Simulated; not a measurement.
Species: C10H8S, SMILES `C=C1C=CC=C1c1cccs1` with one electron removed (charge 1, multiplicity 2).

### Question
Give a relaxed geometry from PBE0-D3(BJ)/def2-SVP.

### Answer
Several could match; the one computed here: the end point of this relaxation, one of several conformers (outside a Z-matrix the atoms follow the SMILES, hydrogens last).
Z-matrix (Å, degrees):
```
C
C 1 1.4064
C 1 1.4163 2 123.89
H 3 1.0898 1 125.25 2 0.14
C 3 1.4092 4 124.57 1 179.79
C 5 1.3851 3 108.76 4 -179.86
H 5 1.0899 6 126.09 3 -179.98
H 6 1.0907 5 126.64 7 0.13
C 2 1.4163 1 126.02 3 -0.83
H 9 1.0900 2 122.98 1 -0.15
C 9 1.3906 10 123.69 2 179.90
H 11 1.0902 9 124.72 10 0.07
C 11 1.3910 12 123.19 9 -179.97
H 13 1.0916 11 127.25 12 0.09
C 6 1.4548 8 124.20 5 -179.81
C 15 1.3479 6 123.99 8 0.35
H 16 1.0915 15 123.60 6 179.67
H 16 1.0936 17 116.50 15 179.93
S 13 1.6999 14 119.72 11 -179.92
```
